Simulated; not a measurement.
`[BH2][Al]([CH3])[CH2]C` + `C[SiH2]NCO` → `C[CH2][Al]([CH3])[OH]` + `BCN[SiH2]C`  (redistribution)

Calculated with an electronic-structure code (gas phase, PBE0-D4/def2-TZVP geometries, no zero-point term in ΔE). CCSD(T)/CBS is the MP2 limit (def2-TZVPP, def2-QZVPP) plus CCSD(T) − MP2 in def2-TZVPP, frozen cores. Functionals use def2-TZVPP. B3LYP here is the variant with VWN-RPA as its local correlation; programs differ in this. Each species was taken in one conformer, which may not be the lowest.

`[BH2][Al]([CH3])[CH2]C`:

Cartesian coordinates in Å:
```
B 1.174 0.096 -1.999
Al 0.470 -0.495 -0.081
C 1.282 -2.019 0.856
C -0.992 0.491 0.799
C -1.562 1.704 0.066
H 0.718 -0.323 -3.029
H 2.068 0.884 -2.160
H 0.669 -2.372 1.690
H 1.470 -2.867 0.190
H 2.256 -1.730 1.269
H -1.790 -0.236 1.007
H -0.631 0.784 1.796
H -1.968 1.429 -0.912
H -2.369 2.190 0.623
H -0.795 2.463 -0.114
```

`C[SiH2]NCO`:

Cartesian coordinates in Å:
```
C 1.059 0.919 1.719
Si 1.053 0.393 -0.074
N -0.504 0.244 -0.793
C -1.396 -0.857 -0.607
O -1.781 -1.466 -1.817
H 0.511 0.205 2.339
H 0.596 1.901 1.842
H 2.083 0.976 2.099
H 1.713 -0.940 -0.172
H 1.801 1.395 -0.881
H -0.918 1.028 -1.274
H -0.904 -1.581 0.058
H -2.338 -0.557 -0.137
H -0.974 -1.661 -2.304
```

`C[CH2][Al]([CH3])[OH]`:

Cartesian coordinates in Å:
```
C 0.161 1.420 1.329
C 0.895 0.979 0.062
Al 0.156 -0.606 -0.829
C -1.376 -1.607 -0.167
O 0.865 -1.182 -2.269
H -0.885 1.667 1.126
H 0.154 0.632 2.087
H 0.616 2.303 1.787
H 1.951 0.783 0.288
H 0.919 1.803 -0.665
H -1.182 -2.017 0.830
H -1.633 -2.439 -0.827
H -2.260 -0.968 -0.069
H 1.620 -0.769 -2.683
```

`BCN[SiH2]C`:

Cartesian coordinates in Å:
```
B -0.108 1.345 2.431
C -0.095 0.939 0.941
N -0.365 -0.438 0.604
Si -0.587 -1.021 -0.997
C 0.949 -0.796 -2.035
H -0.439 0.580 3.293
H 0.186 2.468 2.723
H -0.830 1.644 0.491
H 0.860 1.281 0.508
H -0.719 -0.984 1.372
H -0.943 -2.460 -0.863
H -1.706 -0.318 -1.702
H 1.795 -1.337 -1.606
H 0.780 -1.164 -3.050
H 1.221 0.261 -2.110
```

```json
{"level": "PBE0-D4", "ΔE (eV)": "-2.35", "difference from CCSD(T)/CBS": "0.11"}
{"level": "ωB97X-V", "ΔE (eV)": "-2.39", "difference from CCSD(T)/CBS": "0.07"}
{"level": "ωB97M-V", "ΔE (eV)": "-2.49", "difference from CCSD(T)/CBS": "-0.03"}
{"level": "B3LYP", "ΔE (eV)": "-2.44", "difference from CCSD(T)/CBS": "0.02"}
{"level": "MP2/def2-TZVPP", "ΔE (eV)": "-2.57", "difference from CCSD(T)/CBS": "-0.11"}
{"level": "SCS-MP2/def2-TZVPP", "ΔE (eV)": "-2.50", "difference from CCSD(T)/CBS": "-0.04"}
{"level": "HF/def2-QZVPP", "ΔE (eV)": "-2.41", "difference from CCSD(T)/CBS": "0.05"}
{"level": "SCS-MP2/def2-QZVPP", "ΔE (eV)": "-2.53", "difference from CCSD(T)/CBS": "-0.07"}
{"level": "HF/CBS(def2)", "ΔE (eV)": "-2.41", "difference from CCSD(T)/CBS": "0.05"}
{"level": "CCSD/CBS(def2)", "ΔE (eV)": "-2.47", "difference from CCSD(T)/CBS": "-0.01"}
{"level": "CCSD(T)/CBS", "ΔE (eV)": "-2.46", "difference from CCSD(T)/CBS": "0"}
```

Largest T1 diagnostic among the species: 0.011.

CCSD(T)/CBS has its own doubt, a few kJ/mol and more with outer-core shells, so smaller differences from it don't rank the levels.

Wall times of runs on species here (14 to 15 atoms): PBE0-D4/def2-TZVPP single point (4 runs), 2.4 to 3.9 s each; B97M-V/def2-TZVPP single point, 4.7 s; wB97M-V/def2-TZVPP single point (4 runs), 7.5 to 16 s each; MP2/def2-QZVPP single point (4 runs), 20 to 36 s each; PBE0-D4/def2-TZVP vibrational analysis, 2.3 min; CCSD(T)/def2-TZVPP single point (4 runs), 2.1 to 18 min each. They ran on 4 threads of Arm Neoverse V1 or Intel Xeon Platinum 8559C (where recorded). Some hosts were shared with other jobs. The program was a development build.
